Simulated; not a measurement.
Nudged elastic band run: Cl2GaH5Si

Input file:

```yaml
crystal:
  periodic: [false, false, false]
  atoms:
    - { symbol: Ga, position_ang: [-1.75246, 0.354272, -0.04256] }
    - { symbol: H, position_ang: [-2.651847, -0.710352, 0.660045] }
    - { symbol: Cl, position_ang: [-1.580269, 0.489647, -2.199283] }
    - { symbol: Cl, position_ang: [-0.984313, 2.087892, 1.021135] }
    - { symbol: H, position_ang: [-0.035785, -0.81356, 0.25382] }
    - { symbol: Si, position_ang: [1.434199, -0.418979, 0.106585] }
    - { symbol: H, position_ang: [1.949788, -0.180049, 1.492526] }
    - { symbol: H, position_ang: [2.095847, -1.604653, -0.534657] }
    - { symbol: H, position_ang: [1.52484, 0.795881, -0.757611] }
basis:
  gaussian: { orbitals: def2-SVP }
hamiltonian:
  xc: pbe
  dispersion: d4
neb:
  order_check: false
  images: 9
  f_tol: 0.05
  max_iterations: 60
  final_atoms:
    - { symbol: Ga, position_ang: [-0.64796324, 0.80673321, -0.42018839] }
    - { symbol: H, position_ang: [-1.82635612, -1.04547265, 1.12447856] }
    - { symbol: Cl, position_ang: [-1.74028778, 0.5063325, -2.27115845] }
    - { symbol: Cl, position_ang: [-1.68444235, 2.08265617, 1.00061075] }
    - { symbol: H, position_ang: [-1.69039321, -1.55310547, 0.55872671] }
    - { symbol: Si, position_ang: [1.55516328, -0.06719036, -0.04957043] }
    - { symbol: H, position_ang: [1.83288371, -0.13249627, 1.42533019] }
    - { symbol: H, position_ang: [1.6495646, -1.43986886, -0.65444921] }
    - { symbol: H, position_ang: [2.55183111, 0.84251073, -0.71377974] }
  initial_path:
    images:
      - { positions_ang: [[-1.75246, 0.354272, -0.04256], [-2.651847, -0.710352, 0.660045], [-1.580269, 0.489647, -2.199283], [-0.984313, 2.087892, 1.021135], [-0.035785, -0.81356, 0.25382], [1.434199, -0.418979, 0.106585], [1.949788, -0.180049, 1.492526], [2.095847, -1.604653, -0.534657], [1.52484, 0.795881, -0.757611]] }
      - { positions_ang: [[-1.61736162, 0.46546927, -0.12738617], [-2.33675149, -0.72711782, 0.65336206], [-1.73320047, 0.49317181, -2.18234486], [-1.19678669, 2.07566898, 1.02822679], [-0.05764222, -0.86381183, 0.33967008], [1.42042481, -0.3754849, 0.07738517], [1.84845039, -0.17881955, 1.48196562], [1.92125355, -1.59126178, -0.56061896], [1.75161375, 0.70228481, -0.71025972]] }
      - { positions_ang: [[-1.48226324, 0.57666653, -0.21221235], [-2.02165598, -0.74388364, 0.64667912], [-1.88613195, 0.49669662, -2.16540673], [-1.40926038, 2.06344597, 1.03531858], [-0.07949945, -0.91406365, 0.42552016], [1.40665061, -0.3319908, 0.04818535], [1.74711278, -0.17759009, 1.47140523], [1.7466601, -1.57787056, -0.58658091], [1.9783875, 0.60868861, -0.66290845]] }
      - { positions_ang: [[-1.34716486, 0.6878638, -0.29703852], [-1.70656048, -0.76064946, 0.63999617], [-2.03906342, 0.50022144, -2.14846859], [-1.62173406, 2.05122295, 1.04241037], [-0.10135667, -0.96431548, 0.51137023], [1.39287642, -0.28849669, 0.01898552], [1.64577517, -0.17636064, 1.46084485], [1.57206666, -1.56447933, -0.61254287], [2.20516124, 0.51509242, -0.61555717]] }
      - { positions_ang: [[-1.21206648, 0.79906107, -0.38186469], [-1.39146497, -0.77741528, 0.63331323], [-2.19199489, 0.50374625, -2.13153045], [-1.83420775, 2.03899994, 1.04950217], [-0.12321389, -1.01456731, 0.59722031], [1.37910223, -0.24500259, -0.0102143], [1.54443756, -0.17513119, 1.45028446], [1.39747321, -1.55108811, -0.63850482], [2.43193499, 0.42149622, -0.5682059]] }
      - { positions_ang: [[-1.0769681, 0.91025834, -0.46669087], [-1.07636946, -0.7941811, 0.62663029], [-2.34492637, 0.50727106, -2.11459232], [-2.04668144, 2.02677692, 1.05659396], [-0.14507112, -1.06481913, 0.68307039], [1.36532804, -0.20150849, -0.03941413], [1.44309994, -0.17390173, 1.43972408], [1.22287976, -1.53769689, -0.66446678], [2.65870874, 0.32790003, -0.52085462]] }
      - { positions_ang: [[-0.99116713, 0.88955331, -0.45739037], [-1.22636679, -0.84443941, 0.72619994], [-2.22399865, 0.50708335, -2.14590554], [-1.97423362, 2.03795277, 1.04539731], [-0.45413553, -1.1624764, 0.65820165], [1.40329509, -0.17464486, -0.04144539], [1.5210567, -0.16562064, 1.4368453], [1.30821673, -1.51813128, -0.66246326], [2.63733321, 0.43082217, -0.55943965]] }
      - { positions_ang: [[-0.90536615, 0.86884829, -0.44808987], [-1.37636413, -0.89469772, 0.8257696], [-2.10307093, 0.50689564, -2.17721877], [-1.90178581, 2.04912862, 1.03420067], [-0.76319995, -1.26013367, 0.63333292], [1.44126214, -0.14778124, -0.04347665], [1.59901345, -0.15733955, 1.43396653], [1.3935537, -1.49856568, -0.66045975], [2.61595769, 0.53374431, -0.59802467]] }
      - { positions_ang: [[-0.81956518, 0.84814326, -0.43878938], [-1.52636146, -0.94495603, 0.92533925], [-1.98214321, 0.50670793, -2.208532], [-1.82933799, 2.06030447, 1.02300403], [-1.07226437, -1.35779093, 0.60846418], [1.47922918, -0.12091761, -0.04550791], [1.6769702, -0.14905846, 1.43108775], [1.47889066, -1.47900007, -0.65845624], [2.59458216, 0.63666645, -0.6366097]] }
      - { positions_ang: [[-0.73376421, 0.82743824, -0.42948888], [-1.67635879, -0.99521434, 1.02490891], [-1.8612155, 0.50652021, -2.23984522], [-1.75689017, 2.07148032, 1.01180739], [-1.38132879, -1.4554482, 0.58359545], [1.51719623, -0.09405398, -0.04753917], [1.75492696, -0.14077736, 1.42820897], [1.56422763, -1.45943447, -0.65645272], [2.57320663, 0.73958859, -0.67519472]] }
      - { positions_ang: [[-0.64796324, 0.80673321, -0.42018839], [-1.82635612, -1.04547265, 1.12447856], [-1.74028778, 0.5063325, -2.27115845], [-1.68444235, 2.08265617, 1.00061075], [-1.69039321, -1.55310547, 0.55872671], [1.55516328, -0.06719036, -0.04957043], [1.83288371, -0.13249627, 1.42533019], [1.6495646, -1.43986886, -0.65444921], [2.55183111, 0.84251073, -0.71377974]] }
```

Run as:

```bash
$ dft run input.yaml --threads 2 --pin off --max-ram 3072MiB --backend cpu --events-out ev --progress --plain --runs-dir out
```

Output, in part (warnings, iteration lines, the closing report on the highest movable image, with atoms numbered from 0):

```
NEB end point (image 0): max|allowed force component| = 1.803e-2 eV/Å (the criterion of neb.relax_end_points is 1.000e-2)
NEB end point (image 10): max|allowed force component| = 2.539e-2 eV/Å (the criterion of neb.relax_end_points is 1.000e-2)
NEB iter   1: max|band force component| = 5.582e0 eV/Å  barrier→ = 3.9886 eV  barrier← = 4.0016 eV  Δτ_max = 0.2000 Å  (282 SCF iters)
NEB iter   2: max|band force component| = 3.361e0 eV/Å  barrier→ = 2.2870 eV  barrier← = 2.2999 eV  Δτ_max = 0.2000 Å  (267 SCF iters)
NEB iter   3: max|band force component| = 1.743e0 eV/Å  barrier→ = 1.7594 eV  barrier← = 1.7723 eV  Δτ_max = 0.2000 Å  (246 SCF iters)
NEB iter   4: max|band force component| = 8.815e-1 eV/Å  barrier→ = 1.7201 eV  barrier← = 1.7330 eV  Δτ_max = 0.2000 Å  (249 SCF iters)
NEB iter   5: max|band force component| = 7.070e-1 eV/Å  barrier→ = 1.7171 eV  barrier← = 1.7300 eV  Δτ_max = 0.2000 Å  (255 SCF iters)
NEB iter   6: max|band force component| = 5.418e-1 eV/Å  barrier→ = 1.7103 eV  barrier← = 1.7232 eV  Δτ_max = 0.1747 Å  (237 SCF iters)
NEB iter   7: max|band force component| = 6.190e-1 eV/Å  barrier→ = 1.6747 eV  barrier← = 1.6877 eV  CI = image 4  Δτ_max = 0.1971 Å  (243 SCF iters)
NEB iter   8: max|band force component| = 2.799e-1 eV/Å  barrier→ = 1.6943 eV  barrier← = 1.7072 eV  CI = image 4  Δτ_max = 0.0380 Å  (242 SCF iters)
NEB iter   9: max|band force component| = 8.427e-2 eV/Å  barrier→ = 1.6860 eV  barrier← = 1.6990 eV  CI = image 4  Δτ_max = 0.0430 Å  (252 SCF iters)
NEB iter  10: max|band force component| = 4.724e-2 eV/Å  barrier→ = 1.6850 eV  barrier← = 1.6980 eV  CI = image 4  Δτ_max = 0.0000 Å  (485 SCF iters)
Total energy: -85343.60597338 eV, -3136.3196715477 hartree
Atom 0 at    -1.177992     0.494867    -0.174929 Å, force     0.001487    -0.004482     0.006105 eV/Å
Atom 1 at    -1.752672    -0.918361     0.640748 Å, force     0.011374    -0.011833     0.021150 eV/Å
Atom 2 at    -1.737946     0.413862    -2.250038 Å, force    -0.001221    -0.003810    -0.036075 eV/Å
Atom 3 at    -1.376127     2.221862     1.093435 Å, force    -0.010092     0.028330     0.020081 eV/Å
Atom 4 at    -0.562693    -0.881175     0.515115 Å, force    -0.010798    -0.002619    -0.014185 eV/Å
Atom 5 at     1.279153    -0.307458     0.058458 Å, force     0.018976    -0.022613     0.014912 eV/Å
Atom 6 at     1.816411    -0.273847     1.462719 Å, force    -0.002701    -0.005814    -0.019728 eV/Å
Atom 7 at     1.656332    -1.595065    -0.622981 Å, force    -0.011682     0.018437     0.010751 eV/Å
Atom 8 at     1.855533     0.845413    -0.722526 Å, force     0.004657     0.004404    -0.003009 eV/Å
Dipole moment:     0.246477    -0.323997     0.147562 e Å
```

It converged. A vibrational analysis at the climbing image gives one clearly imaginary mode, 1272i cm⁻¹: a first-order saddle point. The orbitals stay closed-shell, which can raise the energy where a bond breaks towards radicals; this wasn't checked here.

Final band (atoms are numbered from 1 in the order of the input):

| image | path coordinate (Å) | energy (kcal/mol) | Ga1–H2 (Å) | H5–Si6 (Å) | Ga1–Si6 (Å) |
| --- | --- | --- | --- | --- | --- |
| 0 | 0.00 | 0.0 | 1.56 | 1.53 | 3.28 |
| 1 | 0.44 | 0.5 | 1.56 | 1.52 | 3.28 |
| 2 | 0.88 | 4.6 | 1.56 | 1.53 | 3.10 |
| 3 | 1.33 | 20.8 | 1.59 | 1.66 | 2.82 |
| 4 | 1.77 | 38.9 | 1.73 | 1.98 | 2.60 |
| 5 | 2.13 | 23.9 | 1.93 | 2.28 | 2.46 |
| 6 | 2.50 | 8.6 | 2.20 | 2.56 | 2.38 |
| 7 | 2.86 | 2.5 | 2.43 | 2.82 | 2.38 |
| 8 | 3.23 | 0.5 | 2.62 | 3.11 | 2.40 |
| 9 | 3.60 | -0.1 | 2.68 | 3.34 | 2.40 |
| 10 | 3.96 | -0.3 | 2.68 | 3.62 | 2.40 |

Time of the run: 100 s on 2 threads of Intel(R) Xeon(R) 6975P-C (Granite Rapids), with other jobs on the host, peak memory 0.18 GiB.
